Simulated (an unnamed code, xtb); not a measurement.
## Ligand exchange: SnH3Cl + C2H5F → SnH3F + C2H5Cl

Species: SnH3Cl `[Cl][SnH3]`, singlet; C2H5F `CCF`, singlet; SnH3F `[F][SnH3]`, singlet; C2H5Cl (chloroethane) `CCCl`, singlet. The partners trade Cl for F: Sn–Cl and C–F bonds give way to Sn–F and C–Cl.

Shapes, held fixed at every level: PBE0-D4/def2-TZVP. Programs: unnamed code, xtb 6.7.1. The zero-point and thermal change to 298 K, harmonic and unscaled (PBE0-D4/def2-TZVP), is -2.0 kJ/mol.

```
               level                    kind  ΔH(298 K) (kJ/mol)  less CCSD(T)/def2-TZVPP core time (sum over the molecules)
            GFN0-xTB          semi-empirical               +70.4                    +53.9                                  –
r2SCAN-D4/def2-TZVPP                meta-GGA               +16.8                     +0.3                               17 s
 B3LYP-D4/def2-TZVPP           global hybrid               +17.4                     +0.9                               13 s
 BHLYP-D4/def2-TZVPP           global hybrid               +24.4                     +7.9                               10 s
  PBE0-D4/def2-TZVPP           global hybrid               +20.0                     +3.5                              9.7 s
  wB97X-V/def2-TZVPP  range-separated hybrid               +17.1                     +0.6                               27 s
       CCSD/def2-SVP   coupled cluster or CI               +28.4                    +11.9                                  –
     CCSD/def2-TZVPP   coupled cluster or CI               +19.3                     +2.8                                  –
  CCSD(T)/def2-TZVPP   coupled cluster or CI               +16.5                      0.0                               65 s
```

The highest level, CCSD(T)/def2-TZVPP, gives ΔH(298 K) = +16.5 kJ/mol; the levels span +16.5 to +70.4. The column of differences is taken from that level and isn't an error. No measured value is set beside it here. For atoms past krypton def2 sets carry core potentials with scalar relativity. Outer-core shells of Sn are correlated in most correlated rows, in sets that cover them unevenly. Core time is wall time times threads, on shared x86 and Arm servers, and rough.

Time and hardware: 51 timed runs behind this, on 1 to 2 threads of various AMD EPYC, Arm Neoverse and Intel Xeon processors (where recorded). For example: BHLYP-D4/def2-TZVPP single point in the unnamed code (4 runs, 5 to 8 atoms), 1 to 2.1 s each on 2 threads; r2SCAN-D4/def2-TZVPP single point in the unnamed code (4 runs, 5 to 8 atoms), 1.6 to 3.9 s each on 2 threads; PBE0-D4/def2-TZVP vibrational analysis in the unnamed code (4 runs, 5 to 8 atoms), 15 to 66 s each on 2 threads. The times give a sense of scale, and aren't a controlled comparison. Some hosts were shared, so the times are rough. The unnamed code was a development build.
